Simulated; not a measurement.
Reactions of `[CH3][AlH][CH](F)F`.

Computed with an electronic-structure code on PBE0-D4/def2-TZVP structures; ΔE is electronic, products minus reactants. CCSD(T)/CBS is the MP2 limit (def2-TZVPP, def2-QZVPP) plus CCSD(T) − MP2 in def2-TZVPP, frozen cores. This one scheme is used for every species. Functionals use def2-TZVPP. B3LYP here is the variant with VWN-RPA as its local correlation; programs differ in this. For Ga outer-core shells are correlated without core-valence functions, which leaves a few kJ/mol of doubt a bond. Scalar relativity is left out up to krypton. One conformer a species, not always the lowest. Close contacts that the SMILES don't draw, and that count in the energies: Al···F 1.99 Å in `F[CH](F)[AlH][SiH3]`; Al···F 1.96 Å in `F[CH](F)[AlH2]`; S···Al 2.59 Å in `[CH3][AlH][CH](F)S`.

```tsv
reaction	PBE0-D4 (kJ/mol)	CCSD/CBS(def2) (kJ/mol)	B3LYP-D4 (kJ/mol)
`[CH3][AlH][CH](F)F` + H–F → `FC(F)F` + `[CH3][AlH2]`	-14	-5	-9
`[CH3][AlH][CH](F)F` + `OC(O)=C[SiH3]` → `F[CH](F)[AlH][SiH3]` + `CC=C(O)O`	46	54	54
`[CH3][AlH][CH](F)F` + `F[SiH2]N[SiH2]F` → `CN([SiH2]F)[SiH2]F` + `F[CH](F)[AlH2]`	89	89	84
`[CH3][AlH][CH](F)F` + `[OH][GaH2]` → `[CH3][AlH][O][GaH2]` + `FCF`	-182	-192	-187
`[CH3][AlH][CH](F)F` + SiH₄ → `F[CH](F)[AlH][SiH3]` + CH₄	-16	-7	-9
`[CH3][AlH][CH](F)F` + H₂S → `[CH3][AlH][CH](F)S` + H–F	-45	-39	-31
`[CH3][AlH][CH](F)F` + `[SiH3][GaH2]` → `[CH3][AlH][SiH2][GaH2]` + `FCF`	-65	-54	-50
`[CH3][AlH][CH](F)F` + `C[SiH3]` → `[CH3][AlH][SiH2]C` + `FCF`	-40	-30	-25
`[CH3][AlH][CH](F)F` + `[SH][GaH2]` → `[CH3][AlH][S][GaH2]` + `FCF`	-159	-160	-151
`[CH3][AlH][CH](F)F` + `[NH2][AlH2]` → `[CH3][AlH][NH][AlH2]` + `FCF`	-130	-135	-129
```

Question: Give the CCSD(T)/CBS values in the same order. (Estimate.)

Answer: the program gave: -3, 51, 84, -189, -11, -46, -56, -30, -161, -135 kJ/mol.

Largest T1 diagnostic: 0.015, for `[OH][GaH2]`.

Wall-clock times of runs on species here (2 to 13 atoms): PBE0-D4/def2-TZVPP single point (25 runs), 0.15 to 11 s each on 2 to 4 threads, plus one NVIDIA H100 GPU for one of the runs; PBE0-D4/def2-TZVP vibrational analysis (22 runs), 1.2 s to 3.6 min each on 2 to 4 threads. They ran on various AMD EPYC and Arm Neoverse processors (where recorded). Some hosts and some GPUs were shared, and the program was a development build.
